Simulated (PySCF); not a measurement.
Ligands exchanged one at a time, B N(CH3)2-I. Isolated molecules, 0 K electronic values unless said otherwise. One relaxed conformer stands for each flexible species; it need not be the lowest. Strings in code marks are SMILES.

Computed with PySCF with ωB97X-D3(BJ)/def2-TZVP // B3LYP-D3(BJ)/def2-SVP. Excitations are Tamm–Dancoff values on a coarser integration grid. The basis has no diffuse functions, so Rydberg states are missing or too high.

| species | HOMO–LUMO gap (eV) | S1 oscillator strength | S1 excitation (TDA) (eV) |
|---|---|---|---|
| 0 of 3 N(CH3)2 replaced by I (`CN(C)B(N(C)C)N(C)C`) | 10.82 | 0.008 | 6.32 |
| 1 of 3 N(CH3)2 replaced by I (`CN(C)B(N(C)C)I` (C–N–B–I torsion 150°, I–B–N–C torsion -24°)) | 11.20 | 0.061 | 6.41 |
| 2 of 3 N(CH3)2 replaced by I | 10.76 | 0.000 | 5.74 |
| 3 of 3 N(CH3)2 replaced by I (`B(I)(I)I`) | 9.09 | 0.000 | 4.05 |
